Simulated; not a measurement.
Input:

Input:
```yaml
crystal:
  periodic: [false, false, false]
  atoms:
    - {symbol: C, position_ang: [-0.00000000, -0.00000000, -0.69355328]}
    - {symbol: F, position_ang: [0.00000000, 0.00000000, 0.46236885]}
basis:
  gaussian:
    orbitals: def2-TZVP
hamiltonian:
  xc: b3lyp
  dispersion: d3bj
total_charge: 1
phonons: {temperatures: {t_min: 298.15, t_max: 298.15, t_step: 100}}
```

Question: What final total energy does it print?

Answer: -137.49595 Eh (B3LYP-D3(BJ)/def2-TZVP). The basis has 62 functions.
